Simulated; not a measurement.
The numbers below are computed, except where a source is named.
Polarisability of the einsteinium ion Es+, [Rn] 5f11 7s1, at imaginary frequency. Level of theory: scalar-relativistic Kohn-Sham, LDA (Slater exchange, VWN5 correlation), spin-polarised, spherical densities, finite nucleus; open shells are filled with parallel spins first (spin-orbit coupling, left out, can overturn this in heavy ions); Fermi nuclear charge, rms radius 5.85 fm (estimated from 0.836 A^(1/3) + 0.57 fm) (a radial shooting solver on a logarithmic mesh with Libxc functionals). Response by self-consistent Sternheimer equations with the Hartree and adiabatic LDA kernel, the relativistic mass of each level held fixed and spin-orbit coupling left out.

| w (hartree) | alpha1(iw) (bohr^3) |
|---|---|
| 0.00266 | 47.01 |
| 0.0143 | 46.76 |
| 0.0360 | 45.44 |
| 0.0697 | 41.72 |
| 0.118 | 34.91 |
| 0.186 | 26.42 |
| 0.280 | 18.75 |
| 0.413 | 13.15 |
| 0.605 | 9.347 |
| 0.892 | 6.632 |
| 1.35 | 4.480 |
| 2.12 | 2.726 |
| 3.59 | 1.400 |
| 6.94 | 0.5380 |
| 17.5 | 0.1199 |

Static values: alpha1 = 47.01 bohr^3 (6.967 angstrom^3; uncoupled 78.83). C6 = 411.1, triple-dipole C9 = 12660 atomic units. One-pole (London) frequency 4 C6 / (3 alpha1^2) = 0.248 hartree, against 0.371 for minus the highest occupied eigenvalue.

Run time: the calculation behind this took 5 s (wall time) on one thread (processor not recorded).
